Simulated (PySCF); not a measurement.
(Me2In-mu-NCS)2, C6H12In2N2S2.
Bonds: In1–C2, In1–C3, In1–N4, In1–N10, N4–C5, N4–In7, C5–S6, In7–C8, In7–C9, In7–N10, N10–C11, C11–S12. Hydrogens: H13, H14, H15 on C2; H16, H17, H18 on C3; H19, H20, H21 on C8; H22, H23, H24 on C9.

The closed-shell ground state was solved at several levels (PySCF, density fitting, gas phase). One conformer (not necessarily the lowest) at the PBE0-D3(BJ)/def2-SVP geometry, without solvent, vibrations or thermal averaging. Atoms past krypton carry effective core potentials; spin–orbit coupling is left out.

```json
{"level": "B3LYP/pcSseg-1 (def2-TZVP on In)", "basis functions": "344", "total energy (Eh)": "-1522.2203", "HOMO (eV)": "-6.87", "LUMO (eV)": "-1.40", "gap (eV)": "5.47", "dipole (D)": "0.30"}
{"level": "CAM-B3LYP/def2-SVPD", "basis functions": "374", "total energy (Eh)": "-1521.3845", "HOMO (eV)": "-8.40", "LUMO (eV)": "-0.35", "gap (eV)": "8.05", "dipole (D)": "0.31"}
```

**Question.** What might PBE0/pcSseg-1 (def2-TZVP on In) (344 basis functions) give for the same quantities?

**Answer.** Total energy -1521.3412 Eh, HOMO -7.14 eV, LUMO -1.24 eV, gap 5.90 eV, dipole 0.31 D.

**Question.** Over all these levels, which gives the widest orbital gap and which the narrowest?

**Answer.** CAM-B3LYP/def2-SVPD (range-separated hybrid) has the widest, 8.05 eV, and B3LYP/pcSseg-1 (def2-TZVP on In) (global hybrid, 20 % exact exchange) the narrowest, 5.47 eV. Functional and basis both differ between the two, so the spread mixes both effects.

**Question.** How far do the dipole and the HOMO energy spread over the levels?

**Answer.** The dipole runs from 0.30 to 0.31 D (mean 0.31 D) and the HOMO from -8.40 to -6.87 eV.

Wall time of the runs with 24 atoms in the input: B3LYP/pcSseg-1 In:def2-TZVP NMR shielding, 48 s; PBE0/pcSseg-1 In:def2-TZVP NMR shielding, 60 s; TDDFT CAM-B3LYP/def2-SVPD, 1.8 min. They ran on 2 threads of AMD EPYC 9R45. The times give a sense of scale, and aren't a controlled comparison. The hosts were shared, so the times are rough.
